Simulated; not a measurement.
**One elementary step**

Start structure (C₃H₁₁FSi, closed shell), relaxed at PBE0-D4/def2-TZVP:

Si1  (-0.402, 0.332, -0.599)
C2  (-0.418, 0.898, 1.196)
C3  (-0.284, -1.533, -0.684)
C4  (1.026, 1.137, -1.500)
H5  (-1.684, 0.772, -1.223)
H6  (-0.168, -0.998, 2.462)
F7  (-0.012, -1.838, 2.816)
H8  (-0.530, 1.982, 1.271)
H9  (-1.261, 0.461, 1.743)
H10  (0.527, 0.650, 1.695)
H11  (-1.126, -2.010, -0.177)
H12  (-0.281, -1.874, -1.722)
H13  (0.633, -1.893, -0.209)
H14  (1.982, 0.842, -1.058)
H15  (1.040, 0.843, -2.552)
H16  (0.958, 2.227, -1.458)
(Å)

The step: C₃H₁₀Si (C[SiH](C)C) + HF → C₂H₇FSi (C[SiH](C)F) + CH₄; bonds formed: Si1–F7, C2–H6; bonds broken: Si1–C2, H6–F7. Program: an electronic-structure code. Basis: def2-TZVPP and def2-QZVPP. Cores are frozen in the correlated methods. Extrapolation: Hartree–Fock as exp(−7.88 √X), correlation as X^−2.97. Energies below are by CCSD(T) at an estimated basis limit (MP2 extrapolated from triple and quadruple zeta, plus CCSD(T) − MP2 in triple zeta).

What are the electronic barrier and the energy of the step, from the start structure to the end structure? (To be estimated.)

The calculation gives: Barrier 161.6 kJ/mol; step energy -145.2 kJ/mol (downhill); reverse barrier, their difference, 306.8 kJ/mol. Barrier and step energy count from the start structure, the reverse barrier from the end structure.

The saddle point: One imaginary mode of 915i cm⁻¹.
```tsv
pair	start (Å)	saddle (Å)	end (Å)
Si1–F7	4.06	2.03	1.61
C2–H6	2.29	1.31	1.09
Si1–C2	1.88	2.15	4.19
H6–F7	0.92	1.21	2.64
```

Zero-point energy (harmonic, PBE0-D4): ZPE is 340.9 kJ/mol at the start and 336.5 kJ/mol at the saddle, so the barrier goes from 161.6 to 157.2 kJ/mol.

The T1 diagnostic stays at or below 0.012.

For scale, one of the runs: CCSD(T)/def2-TZVPP, 320 basis functions, launched by `dft run in.yaml --threads 8 --pin off --events-out ev --progress --plain --max-ram 19148MiB`. Time: 5.4 min of wall clock on 8 CPU threads of an Intel Xeon; the host was shared. Peak host memory: 13 GiB.
